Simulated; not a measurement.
Reactions of CH5FOSi, SMILES `OC[SiH2]F`.

Isolated molecules relaxed with PBE0-D4/def2-TZVP; ΔE leaves out vibrations. CCSD(T)/CBS is the MP2 limit (def2-TZVPP, def2-QZVPP) plus CCSD(T) − MP2 in def2-TZVPP, frozen cores. This one scheme is used for every species, atoms too. Functionals use def2-TZVPP. Open shells (•) are unrestricted, without spin–orbit coupling. Spin–orbit coupling would lower the free atoms: a little for C, F, O, Si. For Se outer-core shells are correlated without core-valence functions, so the limit isn't a true one: a few kJ/mol of doubt a bond, and 10 to 20 or more in all where bonds break to atoms. Scalar relativity is left out up to krypton. One conformer a species, not always the lowest.

```
                                                         reaction  PBE-D4 (kcal/mol)  CCSD(T)/CBS(def2) (kcal/mol)
                           `OC[SiH2]F` + HCl → `OC[SiH2]Cl` + H–F                5.8                           7.2
                     `OC[SiH2]F` → `[CH2]` (triplet) + `O[SiH2]F`               65.8                          59.9
                         `OC[SiH2]F` + `BO` → `BO[SiH2]F` + CH₃OH              -23.1                         -27.9
                             `OC[SiH2]F` → `[CH2]O`• + `F[SiH2]`•               80.5                          86.3
                           `OC[SiH2]F` + H–F → `F[SiH2]F` + CH₃OH              -35.7                         -39.1
          `OC[SiH2]F` + `N=COC[SeH]` → `F[SiH2]OC[SeH]` + `N=CCO`              -30.3                         -34.7
`OC[SiH2]F` + `FC[SiH2]O[SiH3]` → `FC[SiH2][SiH2]F` + `OCO[SiH3]`               31.7                          38.6
                          `OC[SiH2]F` → C• + F• + 5 H• + O• + Si•              784.5                         779.4
                            `OC[SiH2]F` + H₂O → `OC[SiH2]O` + H–F               10.1                          10.5
               `OC[SiH2]F` + `N[SiH3]` → `F[SiH2]N[SiH3]` + CH₃OH              -20.2                         -23.1
```

Largest T1 diagnostic: 0.016, for `[CH2]O`•.

Wall times of runs on species here (2 to 12 atoms): PBE-D4/def2-TZVPP single point (22 runs), 0.2 to 4.4 s each on 2 to 4 threads; PBE0-D4/def2-TZVP vibrational analysis (20 runs), 0.8 s to 3.8 min each on 2 to 4 threads, plus one NVIDIA H100 GPU for one of the runs. They ran on various AMD EPYC, Arm Neoverse and Intel Xeon processors (where recorded). Some hosts and some GPUs were shared, so the times are rough. The program was a development build.
